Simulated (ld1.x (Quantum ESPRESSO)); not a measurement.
## Which change was made? (Am, TM)

ld1.x (Quantum ESPRESSO) 7.5 input, shortened:

```
&input
   title='Am', zed=95., rel=2, dft='PBE', iswitch=3,
   config='[Rn] 5f7 6d0 7s2 7p0', rel_dist='average'
 /
 &inputp
   pseudotype=2, tm=.true., lloc=2,
   nlcc=.false.
 /
3
6S  1  0   2.00   0.00  2.50  2.50  0.0
6P  2  1   6.00   0.00  2.80  2.80  0.0
6D  3  2   0.00   0.00  3.05  3.05  0.0
 &test
   configts(1)='6s2 6p6 6d0 7s2 7p0'
 /
```

Open shells are filled in proportion to 2j + 1 (rel_dist='average').

Occupied shells without a wave of their own: 7s. They enter only through the test configuration that unscreens the potential.

Cutoffs, loose and tight: the cutoffs (Ry, on a coarse ladder) from which the occupation-weighted sum of valence levels, in a spherical-Bessel basis at the reference potential, stays within 10 and 1 mRy of its value at 400 Ry. They do not see the model core or the augmentation charge, which bear on the density cutoff. Test errors are all-electron minus pseudo excitation energies from the reference, over the configurations 6s2 6p6 6d0 7s1 7p0; 6s2 6p6 6d0 7s0 7p0; 6s2 6p6 6d0 7s1.5 7p0; 6s2 6p6 6d0 7s1 7p1; 6s2 6p6 6d0 7s0 7p1; 6s2 6p6 6d1 7s0 7p0; 6s2 6p6 6d0 7s0 7p2; variants that change the core or the reference have their own tests.

The base gives: outcome: generated, misses its reference levels by 1.09 eV; cutoff, loose: 18 Ry; cutoff, tight: 30 Ry; bound ghosts: none; largest test error (meV): -4077.

Problem. After one change the result is: outcome: generated, misses its reference levels by 1.87 eV; bound ghosts: not determined; largest test error (meV): -7432. Which change was it?
A. wave 6d (bound): rc 3.05 bohr becomes 6d (bound): rc 1.94 bohr
B. wave 6s (bound): rc 2.50 bohr becomes 6s (bound): rc 1.60 bohr
C. all radii scaled by about 0.75 (s 1.88, p 2.12, d 2.30 bohr)
D. wave 6d (bound): rc 3.05 bohr becomes 6d (bound): rc 3.84 bohr

Solution. A. The others give: wave 6s (bound): rc 2.50 bohr becomes 6s (bound): rc 1.60 bohr → outcome: generated, misses its reference levels by 0.99 eV; cutoff, loose: 55 Ry; cutoff, tight: 100 Ry; bound ghosts: none; largest test error (meV): -4035 | wave 6d (bound): rc 3.05 bohr becomes 6d (bound): rc 3.84 bohr → outcome: generated, misses its reference levels by 0.95 eV; cutoff, loose: 18 Ry; cutoff, tight: 30 Ry; bound ghosts: none; largest test error (meV): -3571 | all radii scaled by about 0.75 (s 1.88, p 2.12, d 2.30 bohr) → outcome: generated, misses its reference levels by 0.34 eV; cutoff, loose: 45 Ry; cutoff, tight: 80 Ry; bound ghosts: none; largest test error (meV): -1346.

Time and hardware: 5 timed runs behind this took 2.9 to 3.1 s of wall time each (median 3 s), on one thread (processor not recorded).
